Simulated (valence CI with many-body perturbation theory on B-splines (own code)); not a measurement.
**Bk¹⁵⁺: calculated level list**

Level of theory: relativistic CI+MBPT: four valence electrons over a frozen Dirac-Fock core [Xe] 4f14 5d10, a basis of 7 s, 7 p, 7 d, 7 f, 4 g, 2 h functions for each j, with the one-electron correlation potential Σ1 (screened to all orders), the two-electron term Σ2, the three-electron term Σ3, Breit, model QED; selected single and double excitations, second order for the rest, scaled by the run's own slope (own B-spline code, finite nucleus).

No measured levels were compared; by estimate terms of the open shell hold to a few per cent of their energy, and close levels can change places; configurations with another count of f electrons can be misplaced by thousands of cm⁻¹. Among the levels kept, up to 290 cm⁻¹ of a level comes from second order outside the variational space, and about a tenth of that is noise between levels of different J, which matters for small intervals.

Levels 136 to 180 of 214, with energies above the lowest level, (6s^2 6p1/2^2) J=0. "Leading %" is the weight of the configuration and term that name the level; weights of strongly mixed levels are sums over their largest components and can fall short. In the jj column 3d3/2^4 stands for four electrons in 3d with j = 3/2. Lifetimes count E1, E2, E3, M1 and M2 decay at the calculated energies, and are blank where another channel may lead or the interval is too uncertain; long ones can be off by a factor of two.

| No. | Configuration | Term | J | E (cm⁻¹) | Leading % | Lifetime | Leading jj |
| --- | --- | --- | --- | --- | --- | --- | --- |
| 136 | 5f³6s | ³G° | 5 | 369130 | 42 | 13.1 ns | 5f5/2 5f7/2^2 6s (50 %) |
| 137 | 5f³6s | ³D° | 3 | 370640 | 34 | 4.00 ns | 5f5/2 5f7/2^2 6s (69 %) |
| 138 | 5f³6s | ³G° | 5 | 371120 | 47 | 22.3 ns | 5f5/2 5f7/2^2 6s (56 %) |
| 139 | 5f³6s | ¹I° | 6 | 371260 | 30 | 3.79 ns | 5f5/2 5f7/2^2 6s (59 %) |
| 140 | 5f³6s | ³D° | 1 | 372390 | 54 | 2.53 ns | 5f5/2 5f7/2^2 6s (54 %) |
| 141 | 5f³6s | ¹K° | 7 | 373580 | 49 | 50.3 ns | 5f7/2^3 6s (78 %) |
| 142 | 5f³6s | ³P° | 1 | 375600 | 27 | 578 ps | 5f7/2^2 6s 6p1/2 (38 %) |
| 143 | 5f³6s | ¹L° | 8 | 376270 | 89 | 7.44 ms | 5f5/2 5f7/2^2 6s (83 %) |
| 144 | 5f³6s | ³F° | 4 | 376860 | 38 | 8.90 ns | 5f7/2^3 6s (79 %) |
| 145 | 5f³6s | ¹D° | 2 | 377290 | 31 | 5.12 ns | 5f5/2 5f7/2^2 6s (63 %) |
| 146 | 5f³6s | ³D° | 3 | 377650 | 50 | 4.28 ns | 5f5/2 5f7/2^2 6s (62 %) |
| 147 | 5f³6s | ¹I° | 6 | 379320 | 57 | 18.5 ns | 5f5/2 5f7/2^2 6s (51 %) |
| 148 | 5f³6s | ³D° | 2 | 379550 | 39 | 9.54 ns | 5f7/2^3 6s (61 %) |
| 149 | 5f³6s | ³F° | 4 | 381190 | 79 | 9.29 ns | 5f5/2 5f7/2^2 6s (59 %) |
| 150 | 5f³6s | ³D° | 1 | 383770 | 51 | 6.39 ns | 5f7/2^3 6s (51 %) |
| 151 | 5f³6s | ³G° | 5 | 384310 | 79 | 10.9 ns | 5f5/2 5f7/2^2 6s (58 %) |
| 152 | 5f³6s | ³G° | 4 | 384650 | 82 | 8.13 ns | 5f5/2 5f7/2^2 6s (55 %) |
| 153 | 5f³6s | ³G° | 3 | 385780 | 63 | 2.24 ns | 5f5/2^2 5f7/2 6s (40 %) |
| 154 | 6s²6p² | ³P | 2 | 385960 | 61 | 2.81 μs | 6s^2 6p3/2^2 (98 %) |
| 155 | 5f³6s | ³D° | 3 | 387110 | 63 | 5.83 ns | 5f5/2 5f7/2^2 6s (66 %) |
| 156 | 5f³6s | ¹H° | 5 | 387670 | 51 | 12.9 ns | 5f7/2^3 6s (54 %) |
| 157 | 5f³6s | ¹F° | 3 | 392130 | 70 | 6.81 ns | 5f5/2 5f7/2^2 6s (49 %) |
| 158 | 5f³6s | ¹D° | 2 | 393510 | 51 | 7.62 ns | 5f7/2^3 6s (64 %) |
| 159 | 5f³6s | ¹G° | 4 | 395950 | 81 | 6.73 ns | 5f5/2 5f7/2^2 6s (57 %) |
| 160 | 6s6p³ | ³P° | 2 | 406030 | 27 | 348 ps | 6s 6p1/2^2 6p3/2 (59 %) |
| 161 | 5f6s6p² | ⁵G° | 3 | 406530 | 45 | 549 ps | 5f5/2 6s 6p1/2 6p3/2 (95 %) |
| 162 | 6s²6p² | ¹S | 0 | 409350 | 70 | 2.75 μs | 6s^2 6p3/2^2 (98 %) |
| 163 | 5f6s6p² | ⁵F° | 2 | 410890 | 23 | 406 ps | 5f5/2 6s 6p1/2 6p3/2 (63 %) |
| 164 | 5f6s6p² | ⁵G° | 4 | 412990 | 51 | 1.08 ns | 5f5/2 6s 6p1/2 6p3/2 (69 %) |
| 165 | 5f6s6p² | ⁵F° | 1 | 413300 | 69 | 946 ps | 5f5/2 6s 6p1/2 6p3/2 (96 %) |
| 166 | 5f³6s | ³F° | 4 | 416510 | 66 | 2.12 ns | 5f7/2^3 6s (46 %) |
| 167 | 5f³6s | ³F° | 3 | 416880 | 82 | 3.60 ns | 5f5/2 5f7/2^2 6s (45 %) |
| 168 | 5f³6s | ³F° | 2 | 416970 | 94 | 13.2 ns | 5f5/2 5f7/2^2 6s (76 %) |
| 169 | 5f6s6p² | ⁵G° | 5 | 426690 | 60 | 1.01 ns | 5f7/2 6s 6p1/2 6p3/2 (70 %) |
| 170 | 5f6s6p² | ³G° | 4 | 426940 | 31 | 343 ps | 5f5/2 6s 6p1/2 6p3/2 (64 %) |
| 171 | 5f³6s | ¹F° | 3 | 427810 | 80 | 1.16 ns | 5f5/2 5f7/2^2 6s (44 %) |
| 172 | 5f6s6p² | ⁵D° | 3 | 429510 | 28 | 164 ps | 5f5/2 6s 6p1/2 6p3/2 (69 %) |
| 173 | 5f6s6p² | ³D° | 1 | 431290 | 24 | 45.5 ps | 5f5/2 6s 6p1/2 6p3/2 (46 %) |
| 174 | 5f6s6p² | ⁵F° | 3 | 431710 | 24 | 244 ps | 5f7/2 6s 6p1/2 6p3/2 (69 %) |
| 175 | 5f6s6p² | ³P° | 0 | 431730 | 37 | 642 ps | 5f5/2 6s 6p1/2 6p3/2 (71 %) |
| 176 | 5f6s6p² | ³F° | 2 | 432710 | 25 | 230 ps | 5f5/2 6s 6p1/2 6p3/2 (86 %) |
| 177 | 5f6s6p² | ³G° | 5 | 433030 | 40 | 402 ps | 5f5/2 6s 6p1/2 6p3/2 (52 %) |
| 178 | 5f6s6p² | ³P° | 1 | 436290 | 23 | 43.3 ps | 6s 6p1/2^2 6p3/2 (37 %) |
| 179 | 5f6s6p² | ³G° | 4 | 437160 | 33 | 332 ps | 5f7/2 6s 6p1/2 6p3/2 (50 %) |
| 180 | 5f6s6p² | ³F° | 2 | 441470 | 19 | 83.0 ps | 5f7/2 6s 6p1/2 6p3/2 (68 %) |

Where two levels of one J and parity lie close, their mixing, g and order are uncertain.

The calculation behind this took 5.9 min of wall time on one thread of Intel Xeon at 2.3 GHz. The host was shared with other jobs, which can slow a run.
